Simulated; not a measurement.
The gradient vanishes at this geometry of [C3H11OSi]+.

```xyz
16

C     -0.0274     1.5104    -1.0794
Si     0.0746    -0.0365    -0.0650
C     -0.6330    -1.5652    -0.8318
C      1.5929    -0.2339     0.9747
O     -1.2158     0.2351     1.3248
H      0.6941     1.4309    -1.9095
H      0.2404     2.4094    -0.5057
H     -1.0203     1.6551    -1.5292
H      0.0319    -1.8820    -1.6520
H     -1.6246    -1.3975    -1.2777
H     -0.6936    -2.3982    -0.1175
H      1.5112    -1.0789     1.6726
H      2.4464    -0.4386     0.3077
H      1.8448     0.6774     1.5371
H     -1.0488     0.8911     2.0314
H     -2.1725     0.2209     1.1194
```
Charge +1, spin multiplicity 1.

Q: Is this stationary point a minimum or a saddle point for PBE/def2-TZVP, restricted? Give the evidence from the Hessian.

A: Minimum. Vibrational wavenumbers (cm⁻¹): 77, 132, 148, 152, 177, 192, 223, 233, 235, 365, 436, 612 (the lowest ones).
